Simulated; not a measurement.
Consider the formal exchange of groups at a C–B bond: `CCB(Cl)Br` + `[InH3]` → `C[CH2][InH2]` + `ClBBr`.

Isolated molecules relaxed with PBE0-D4/def2-TZVP; ΔE leaves out vibrations. CBS: MP2 limit from def2 TZ/QZ plus the TZ coupled-cluster correction, frozen cores. DFT in def2-TZVPP. HSE06 is defined as in plane-wave codes. def2 core potentials past Kr. For Br, In outer-core shells are correlated without core-valence functions, which leaves a few kJ/mol of doubt a bond. Scalar relativity is left out up to krypton. Each species was taken in one conformer, which may not be the lowest.

`CCB(Cl)Br`:

```xyz
10

C    -1.017   -0.056    0.774
C    -0.220    0.085   -0.515
B     1.329   -0.013   -0.415
Cl    2.165   -0.262    1.096
Br    2.392    0.146   -2.005
H    -0.838   -1.023    1.247
H    -0.743    0.714    1.497
H    -2.089    0.030    0.584
H    -0.536   -0.663   -1.255
H    -0.442    1.042   -1.009
```

`[InH3]`:

Z-matrix (Å, degrees):
```
In
H 1 1.724
H 1 1.724 2 120.0
H 1 1.724 2 120.0 3 -180.0
```

`C[CH2][InH2]`:

Z-matrix (Å, degrees):
```
C
C 1 1.522
H 1 1.093 2 111.9
H 1 1.096 2 111.8 3 120.2
H 1 1.093 2 111.9 3 -119.7
In 2 2.165 1 115.5 3 59.9
H 2 1.095 1 111.0 3 -178.5
H 2 1.095 1 111.0 3 -61.7
H 6 1.734 2 119.9 1 0.1
H 6 1.732 2 120.8 1 -180.0
```

`ClBBr`:

Z-matrix (Å, degrees):
```
B
Cl 1 1.730
Br 1 1.896 2 121.0
H 1 1.186 2 120.0 3 180.0
```

**Question.** Is it downhill or uphill in electronic energy at CCSD(T)/CBS, and by how much? (An estimate is asked.)

**Answer.** Computed: Uphill: ΔE = +35.0 kJ/mol.

**Question.** What do these levels give: BLYP-D4, r2SCANh-D4, BHLYP-D4, B2PLYP, PBE-QIDH, PBE, HSE06, RPA@PBE/def2-TZVPP, HF/def2-SVP, MP2/def2-SVP, CCSD/def2-SVP, CCSD(T)/def2-TZVPP? (Estimate.)

**Answer.** The calculation gave: BLYP-D4 37.0, r2SCANh-D4 45.7, BHLYP-D4 44.5, B2PLYP 35.8, PBE-QIDH 42.3, PBE 37.0, HSE06 41.4, RPA@PBE/def2-TZVPP 33.4, HF/def2-SVP 52.5, MP2/def2-SVP 47.7, CCSD/def2-SVP 47.4, CCSD(T)/def2-TZVPP 37.4 kJ/mol.

Largest T1 diagnostic among the species: 0.014.

Leaving LDA and LC-ωPBE aside and taking each functional with its dispersion term where it has one, the values, not all of them listed here, spread over 22.2 kJ/mol, from B2PLYP to B97M-V. LDA lies +14.1 kJ/mol from PBE without D4. At CCSD(T), def2-SVP lies +12.0 kJ/mol from the extrapolated value and def2-TZVPP +2.4 kJ/mol. From BLYP to BHLYP (50 % exact exchange), in def2-TZVPP and without D4, ΔE moves by +11.8 kJ/mol.

Wall-clock times of runs on species here (4 to 10 atoms): BLYP-D4/def2-TZVPP single point (4 runs), 1 to 2.4 s each on 2 to 4 threads; PBE0-D4/def2-TZVPP single point (4 runs), 1.1 to 4 s each on 2 to 4 threads; LC-wPBE/def2-TZVPP single point, 2.3 s on 4 threads; r2SCANh-D4/def2-TZVPP single point (4 runs), 2.3 to 7 s each on 2 to 4 threads; PBE0-D4/def2-TZVP relaxation (4 runs), 6.5 to 64 s each on 2 to 4 threads; PBE0-D4/def2-TZVP vibrational analysis (4 runs), 21 s to 2.9 min each on 2 to 4 threads. The processor wasn't recorded. The program was a development build.
